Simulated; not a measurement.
Results of a calculation; reference values are marked as such.
Re2+, 73 electrons, occupied as [Xe] 4f14 5d4 6s1 (not the ground configuration).

Code: a radial shooting solver on a logarithmic mesh with Libxc functionals. Model: non-relativistic Kohn-Sham, PBE, spin-polarised, spherical densities, point nucleus; open shells are filled with parallel spins first (spin-orbit coupling, left out, can overturn this in heavy ions); relativity is left out, which matters for an element this heavy.

Energy parts (hartree):
total: -15787.2180
kinetic: 15783.2244
electron-nucleus: -37542.7986
Hartree: 6285.4232
exchange-correlation: -313.0670

Orbitals (lengths in bohr, moments of r in powers of bohr; <r^-3> diverges for s and p1/2; r(max) is where P^2 peaks):
orbital  occ.  eigenvalue (hartree)      <r>   r(max)  <r^-3>
1s up       1             -2410.165  0.02020  0.01340       -
1s down     1             -2410.165  0.02020  0.01340       -
2s up       1             -398.0397  0.08527  0.07297       -
2s down     1             -398.0301  0.08527  0.07297       -
2p up       3             -381.8024  0.07211  0.05664   14800
2p down     3             -381.7951  0.07211  0.05664   14800
3s up       1             -91.92111   0.2163   0.2002       -
3s down     1             -91.91776   0.2163   0.2002       -
3p up       3             -84.37026   0.2064   0.1886    3177
3p down     3             -84.36672   0.2064   0.1886    3177
3d up       5             -70.29450   0.1809   0.1487   561.3
3d down     5             -70.28826   0.1809   0.1487   561.3
4s up       1             -19.21395   0.4811   0.4498       -
4s down     1             -19.20645   0.4811   0.4498       -
4p up       3             -16.03799   0.4876   0.4502   727.5
4p down     3             -16.03001   0.4876   0.4503   727.3
4d up       5             -10.24103   0.5024   0.4458   111.6
4d down     5             -10.23123   0.5022   0.4459   111.7
4f up       7              -2.63593   0.5647   0.4106   21.93
4f down     7              -2.61935   0.5614   0.4104   22.05
5s up       1              -3.30781    1.136    1.028       -
5s down     1              -3.21719    1.128    1.022       -
5p up       3              -2.36980    1.247    1.103   108.6
5p down     3              -2.26737    1.237    1.095   111.9
5d up       4              -0.96138    1.687    1.373   9.329
5d down     0              -0.84012    1.687    1.357   9.565
6s up       1              -0.73618    2.833    2.548       -

The highest occupied level is 6s up at -20.032 eV. The configuration is held as typed, so some empty levels lie below it. The spin density at the nucleus is 16.90 e/bohr^3 (1s 0.02, 2s -0.22, 3s -0.13, 4s 0.28, 5s -3.41, 6s 20.34).

The calculation behind this needed 0.18 s (wall time) on one thread (processor not recorded).
